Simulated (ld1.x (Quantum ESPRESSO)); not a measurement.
Building the ultrasoft potential for scandium (PBE, scalar-relativistic).

Sc, ultrasoft, made with ld1.x (Quantum ESPRESSO) 7.5 (PBE, scalar-relativistic). Core [Ne], reference 3s2 3p6 3d1 4s1.5 4p0 (charge +0.5). Waves: 3s (bound): rcut 1.45, rcutus 1.80 bohr; 4s (bound): rcut 1.45, rcutus 1.80 bohr; 3p (bound): rcut 2.35, rcutus 2.60 bohr; 4p (bound, empty): rcut 2.35, rcutus 2.60 bohr; 3d (bound): rcut 1.35, rcutus 1.85 bohr; 3d channel at -0.05 Ry: rcut 1.35, rcutus 1.85 bohr. Local part: all-electron potential smoothed inside 2.30 bohr (lloc = -1). Core correction: Bessel-smoothed model core, default radius (core density twice the valence density). Augmentation charge: built from norm-conserving waves at rcut, not smoothed further.

All-electron outer shells of the reference configuration (PBE, scalar-relativistic, ld1.x):

| shell | level (eV) | outermost node (bohr) | outermost maximum (bohr) |
| --- | --- | --- | --- |
| 2s | -477.64 | 0.10 | 0.28 |
| 2p | -391.57 | – | 0.23 |
| 3s | -58.35 | 0.42 | 0.92 |
| 3p | -36.94 | 0.39 | 0.97 |
| 4s | -6.87 | 1.32 | 3.02 |
| 3d | -6.44 | – | 1.10 |
| 4p | -3.80 | 1.48 | 3.74 |

Task: Does the generator finish with these settings?

Result: No. ld1.x (Quantum ESPRESSO) 7.5 stopped with "run_pseudo: Errors in PS-KS equation": the pseudo-atom solver did not find the valence states with the expected number of nodes, which is the usual sign of a ghost state. Before that it printed "Warning: n=2, l=1 expected 0 nodes, found 1".

The calculation behind this lasted 0.62 s of wall time on one thread (processor not recorded).
